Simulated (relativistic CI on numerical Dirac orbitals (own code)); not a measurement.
Method of calculation: Dirac-Coulomb-Breit CI, KLI orbitals optimised for each configuration, model QED (radiative potential, 1s self-energy scaled to tabulated hydrogen-like ionisation energies), unscaled Slater integrals (own radial code, finite nucleus).

The strongest absorption lines from the ground level of an ion, among the configurations computed and to levels below about 3380 eV (vacuum wavelength in nm, gf): 0.52763 (0.058), 0.54124 (0.067), 0.74184 (0.14), 0.79244 (0.22), 3.5037 (1.2), 9.6085 (0.2).

Problem. Which ion is it?
A. Rn⁵⁹⁺
B. Rn⁵⁷⁺
C. Cm⁶⁷⁺
D. Os⁴⁷⁺

Solution. B. Rn⁵⁷⁺ has 29 electrons and the ground level 3d10.4s 2S_1/2; the strongest line goes to 3d10.4p 2P°_3/2. The pattern of lines fixes the number of electrons, and along that sequence the line energies rise steadily with the charge (about as its square where n changes within one kind of shell, about linearly where n is kept but much faster in heavy ions where fine structure, which grows about as Z⁴, sets the gap, and irregularly where shells cross), which fixes Z. Configurations outside the model, such as inner-shell arrays, can give stronger lines. At this charge energies of transitions that change n are usually good to better than 1 %, and those within a shell (Δn = 0) to a few per cent.

LS names give the leading component of a level, which can be under half, so a name can repeat, a term be missing and a line seem to break the LS rules.

Time and hardware: the run behind this took 0.83 s on one thread (processor not recorded).
